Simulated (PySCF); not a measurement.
# Ionisation energy of Hs⁶³⁺ by level of theory

Hs⁶³⁺ [Kr] 4d9 [4d3/2^4 4d5/2^5, M_J = 5/2] → Hs⁶⁴⁺ [Kr] 4d8 [4d3/2^4 4d5/2^4, M_J = 4], as a difference of total energies. All numbers are calculated (PySCF 2.14, the two-component X2C-1e Hamiltonian, in an even-tempered Gaussian basis (15 s from 12 bohr⁻², ratio 2.8; 14 p from 15 bohr⁻², ratio 2.8; 9 d from 15 bohr⁻², ratio 2.8; 3 f from 63 bohr⁻², ratio 3)). Correlated levels: [Ar] 3d10 frozen; the 86 highest virtual spinors dropped. "Screened" scales the spin-orbit matrix elements by Boettger's factors to mimic the two-electron term; Breit and QED terms are absent.

| method | ionisation energy (eV) |
| --- | --- |
| GHF (spin-free) | 4477.2 |
| GMP2 (spin-free) | 4477.7 |
| GHF (screened spin-orbit) | 4423.5 |
| GMP2 (screened spin-orbit) | 4424.0 |

Breit and QED terms and the two-electron picture change are absent.

The spin-free rows relax to the high-spin LS determinant and lack the spin-orbit shift.

The labels give the starting determinants; with spin-orbit coupling the two ends relaxed to ⟨J²⟩ = 8.75, ⟨L²⟩ = 6.52, ⟨S²⟩ = 1.27 and ⟨J²⟩ = 20.00, ⟨L²⟩ = 13.90, ⟨S²⟩ = 2.17.

For comparison: 4425 ± 19 eV (theoretical estimate listed by NIST; NIST Atomic Spectra Database, ionization energies).
